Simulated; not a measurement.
Reactions of C$_{2}$H$_{9}$AsSi (`CC[AsH][SiH3]`).

Computed with an electronic-structure code on PBE0-D4/def2-TZVP structures; ΔE is electronic, products minus reactants. CCSD(T)/CBS is the MP2 limit (def2-TZVPP, def2-QZVPP) plus CCSD(T) − MP2 in def2-TZVPP, frozen cores. This one scheme is used for every species. Functionals use def2-TZVPP. def2 core potentials past Kr. For As, In, Se outer-core shells are correlated without core-valence functions, which leaves a few kJ/mol of doubt a bond. Scalar relativity is left out up to krypton. Each species was taken in one conformer, which may not be the lowest.

```
                                                                    reaction  CCSD(T)/CBS(def2) (kcal/mol)
                                          `CC[AsH][SiH3]` → `C[SiH2]C[AsH2]`                          -3.9
                              `CC[AsH][SiH3]` + H₂ → `[SiH3][AsH2]` + ethane                             ?
                                 `CC[AsH][SiH3]` → `[SiH3][AsH2]` + ethylene                          27.1
                       `CC[AsH][SiH3]` + `C#CN` → `C#CN[AsH][SiH3]` + ethane                             ?
                   `CC[AsH][SiH3]` + `CC(=N)O` → `COC(C)=N` + `C[AsH][SiH3]`                          10.3
                             `CC[AsH][SiH3]` + H₂O → `O[AsH][SiH3]` + ethane                           3.5
                                 `CC[AsH][SiH3]` + H₂ → `C[AsH][SiH3]` + CH₄                         -16.6
                             `CC[AsH][SiH3]` + NH₃ → `N[AsH][SiH3]` + ethane                           4.1
                 `CC[AsH][SiH3]` + `[SiH3]S` → `[SiH3]S[AsH][SiH3]` + ethane                         -13.2
`CC[AsH][SiH3]` + `[F][In]([F])[SeH]` → `C[Se][In]([F])[F]` + `C[AsH][SiH3]`                             ?
```

Q: Fill in the missing values. (An estimate is asked.)

A: the program gave: `CC[AsH][SiH3]` + H₂ → `[SiH3][AsH2]` + ethane: -12.4 kcal/mol; `CC[AsH][SiH3]` + `C#CN` → `C#CN[AsH][SiH3]` + ethane: +2.3 kcal/mol; `CC[AsH][SiH3]` + `[F][In]([F])[SeH]` → `C[Se][In]([F])[F]` + `C[AsH][SiH3]`: +1.1 kcal/mol.

Largest T1 diagnostic: 0.015, for `[F][In]([F])[SeH]`.

Wall times of runs on species here (2 to 13 atoms): PBE0-D4/def2-TZVPP single point (20 runs), 0.05 to 6 s each on 2 to 4 threads; PBE0-D4/def2-TZVP relaxation (20 runs), 0.15 s to 1.7 min each on 2 to 4 threads; MP2/def2-QZVPP single point (12 runs), 5.5 to 48 s each on 2 to 4 threads; CCSD(T)/def2-TZVPP single point (20 runs), 0.1 s to 5.9 min each on 2 to 4 threads, plus one NVIDIA H100 GPU for one of the runs. They ran on various AMD EPYC, Arm Neoverse and Intel Xeon processors (where recorded). Some hosts and some GPUs were shared, so the times are rough. The program was a development build.
